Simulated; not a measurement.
Initial-state core-level shifts of the bohrium ion Bh2+ when its valence configuration changes from [Rn] 5f14 6d4 7s1. Method: Dirac Kohn-Sham, PBE, spin-unpolarised, spherical densities, point nucleus; open shells fill j = l - 1/2 first; computed with a radial shooting solver on a logarithmic mesh with Libxc functionals. Shifts are changes of the shell-averaged eigenvalues in eV (positive: less bound).

valence                    2p       3s       3p       4f
5f13 6d4 7s2           -9.782  -10.428  -10.427  -10.313
5f14 6d3.5 7s1 7p0.5   -1.707   -1.692   -1.691   -1.685
5f14 6d2.5 7s1 7p1.5   -5.190   -5.137   -5.136   -5.112
5f13.5 6d2.5 7s1 7p2  -10.694  -10.957  -10.954  -10.874
5f12 6d6 7s1          -15.816  -17.181  -17.179  -16.947
5f13 6d4 7s1 7p1      -10.864  -11.519  -11.517  -11.408
5f14 6d4 7p1           -1.096   -1.103   -1.103   -1.108
5f14 6d3.5 7p1.5       -2.793   -2.784   -2.784   -2.781
5f14 6d4.5 7p0.5       +0.331   +0.324   +0.324   +0.317

Timing: 10 timed runs behind this took 0.22 to 0.33 s of wall time each (median 0.24 s), on one thread (processor not recorded).
